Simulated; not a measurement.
Values are calculated unless marked as measured or tabulated.
All-electron atom: Fr III in [Hg] 6p5. Code: a radial shooting solver on a logarithmic mesh with Libxc functionals. Model: scalar-relativistic Kohn-Sham, SCAN, spin-polarised, spherical densities, finite nucleus; open shells are filled with parallel spins first (spin-orbit coupling, left out, can overturn this in heavy ions); meta-GGA in the generalised Kohn-Sham scheme; Fermi nuclear charge, rms radius 5.6951 fm.

Unscreened Slater integrals over Kohn-Sham orbitals (cm^-1). They are taken over the spin-up orbitals.

F0(6p,6p): 92523
F2(6p,6p): 50780
F0(6p,6s): 100710
G1(6p,6s): 63671
F0(6p,5d): 112950
F2(6p,5d): 37119
G1(6p,5d): 12263
G3(6p,5d): 11204
F0(6p,5p): 115690
F2(6p,5p): 30542
G0(6p,5p): 5236.2
G2(6p,5p): 7177.5
F0(6s,6s): 112770
F0(6s,5d): 133230
G2(6s,5d): 24490
F0(6s,5p): 137640
G1(6s,5p): 11266
F0(5d,5d): 191270
F2(5d,5d): 101060
F4(5d,5d): 68323
F0(5d,5p): 208530
F2(5d,5p): 107960
G1(5d,5p): 133560
G3(5d,5p): 83847
F0(5p,5p): 232620
F2(5p,5p): 125800

Derived for the open shells (J is the average intra-shell exchange parameter used in DFT+U). 6p: J = F2/5 = 10160 cm^-1.

The calculation behind this took 0.39 s on one thread (processor not recorded).
